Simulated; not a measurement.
# Strength of the Ga–N bond: GaH(CH3)2(NH3) → GaH(CH3)2 + NH3

Species: GaH(CH3)2(NH3), singlet; GaH(CH3)2, singlet; NH3 (ammonia) `N`, singlet. 

Shapes, held fixed at every level: PBE0-D4/def2-TZVP. Programs: an electronic-structure code. Electronic energies: no zero-point or thermal term.

(1) Estimate ΔE of this reaction.

## Answers

(1) The highest level, CCSD(T)/def2-TZVPP, gives ΔE = +91.5 kJ/mol; the levels span +66.3 to +107.5. Both fragments are taken as closed shells, so no electrons are unpaired. The column of differences is taken from that level and isn't an error. No measured value is set beside it here. Relativity is left out for Ga. Outer-core shells of Ga are correlated, in sets that cover them unevenly.

| level | kind | ΔE (kJ/mol) | less CCSD(T)/def2-TZVPP |
| --- | --- | --- | --- |
| HF/def2-TZVPP | Hartree–Fock | +66.3 | -25.2 |
| SPW92/def2-TZVPP | LDA | +107.5 | +16.0 |
| PBE0-D4/def2-TZVPP | global hybrid | +87.6 | -3.9 |
| wB97X-V/def2-TZVPP | range-separated hybrid | +86.3 | -5.2 |
| B2PLYP/def2-TZVPP | double hybrid | +78.3 | -13.2 |
| CCSD/def2-SVP | coupled cluster or CI | +101.6 | +10.1 |
| CCSD/def2-TZVPP | coupled cluster or CI | +88.3 | -3.2 |
| CCSD(T)/def2-TZVPP | coupled cluster or CI | +91.5 | 0.0 |

Run times: 20 timed runs behind this (inputs of 4 to 14 atoms) needed 0.31 s to 5.3 min of wall time each (median 3.7 s), on 2 to 4 threads of AMD EPYC 7R13 or Arm Neoverse V1 (where recorded). Some hosts were shared, and the program was a development build.
